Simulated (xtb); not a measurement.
Input for xtb, for phosphoric acid in a triplet state (its ground state is a closed-shell singlet), at a fixed, distorted geometry that isn't a minimum of GFN1-xTB:
```
$ xtb mol.xyz --gfn 1 --chrg 0 --uhf 2 --json

# file mol.xyz
8

O      0.65738853     0.78994277     1.57170001
P      0.05538012    -0.13965985     0.15998664
O      1.30239840    -0.33548730    -0.63760686
O     -1.18992861    -1.28382886    -0.80885675
O     -0.81182172     1.16052664    -0.36088528
H      1.59934532     0.73366670     1.43279398
H     -0.64615389    -2.04297136    -1.00115575
H     -1.44818583     0.75497630    -0.94624700
```

Question: Predict the dipole moment from xtb 6.7.1 with GFN1-xTB.

Answer: 2.50 D

Question: Estimate the Mulliken partial charges (not CM5) in atom order that GFN1-xTB returns for this input.

Answer: O1 -0.43, P2 0.45, O3 -0.32, O4 -0.47, O5 -0.40, H6 0.39, H7 0.38, H8 0.41
